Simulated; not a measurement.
Reaction (ligand exchange at a Zn–O bond): `CC[O][Zn][Cl]` + H₂S → `[SH][Zn][Cl]` + `CCO`

Calculated with an electronic-structure code (gas phase, PBE0-D4/def2-TZVP geometries, no zero-point term in ΔE). CCSD(T)/CBS is the MP2 limit (def2-TZVPP, def2-QZVPP) plus CCSD(T) − MP2 in def2-TZVPP, frozen cores. This one scheme is used for every species. DFT in def2-TZVPP. Scalar relativity is left out up to krypton. Each species was taken in one conformer, which may not be the lowest.

`CC[O][Zn][Cl]`:

```xyz
10

C     1.572   -0.322   -0.009
C     0.102   -0.292   -0.358
O    -0.570    0.539    0.561
Zn   -2.297    0.895    0.572
Cl   -4.313    1.406    0.712
H     1.994    0.684   -0.052
H     1.714   -0.709    1.003
H     2.120   -0.960   -0.706
H    -0.022    0.075   -1.388
H    -0.300   -1.315   -0.335
```

H₂S:

Z-matrix (Å, degrees):
```
S
H 1 1.341
H 1 1.341 2 92.3
```

`[SH][Zn][Cl]`:

Cartesian coordinates in Å:
```
S 0.995 0.727 -1.050
Zn -0.475 0.167 0.419
Cl -1.913 -0.349 1.853
H 1.394 -0.546 -1.222
```

`CCO`:

Cartesian coordinates in Å:
```
C 0.602 -0.635 0.261
C -0.115 0.663 -0.039
O -1.141 0.515 -0.999
H 1.420 -0.473 0.968
H 1.015 -1.066 -0.654
H -0.079 -1.367 0.705
H 0.580 1.390 -0.465
H -0.510 1.101 0.889
H -1.773 -0.128 -0.667
```

**Question.** Is it downhill or uphill in electronic energy at CCSD(T)/CBS, and by how much? (An estimate is asked.)

**Answer.** The program gave: Downhill: ΔE = -0.69 eV.

**Question.** What do these levels give: revPBE-D4, B97M-V, r2SCANh-D4, BHLYP-D4, CAM-B3LYP-D4, PBE-QIDH, r2SCANh, r2SCAN0, MP2/def2-SVP, CCSD/def2-SVP, CCSD(T)/def2-SVP, MP2/def2-TZVPP? (Best estimate.)

**Answer.** Computed: revPBE-D4 -0.70, B97M-V -0.68, r2SCANh-D4 -0.73, BHLYP-D4 -0.73, CAM-B3LYP-D4 -0.65, PBE-QIDH -0.75, r2SCANh -0.74, r2SCAN0 -0.77, MP2/def2-SVP -0.51, CCSD/def2-SVP -0.51, CCSD(T)/def2-SVP -0.50, MP2/def2-TZVPP -0.65 eV.

Largest T1 diagnostic among the species: 0.015.

From r2SCAN to r2SCAN0 (25 % exact exchange), in def2-TZVPP and without D4, ΔE moves by −0.07 eV. At CCSD(T), def2-SVP lies +0.19 eV from the extrapolated value and def2-TZVPP +0.06 eV. In def2-TZVPP, CCSD(T) changes the Hartree–Fock value by +0.13 eV (the triples alone add +0.01 eV) and MP2 changes it by +0.12 eV.

Wall times of runs on species here (3 to 10 atoms): CCSD(T)/def2-SVP single point (2 runs), 0.15 to 2 s each on 2 threads; PBE0-D4/def2-TZVPP single point (4 runs), 0.25 to 4.8 s each on 2 to 4 threads; B3LYP-D4/def2-TZVPP single point (4 runs), 0.25 to 7.5 s each on 2 to 4 threads; B97M-V/def2-TZVPP single point (4 runs), 0.55 to 14 s each on 2 to 4 threads; PBE0-D4/def2-TZVP relaxation (4 runs), 0.6 to 59 s each on 2 to 4 threads; PBE0-D4/def2-TZVP vibrational analysis (4 runs), 2.9 s to 3.3 min each on 2 to 4 threads. They ran on Arm Neoverse V1 or Arm Neoverse V2 (where recorded). Some hosts were shared, and the program was a development build.
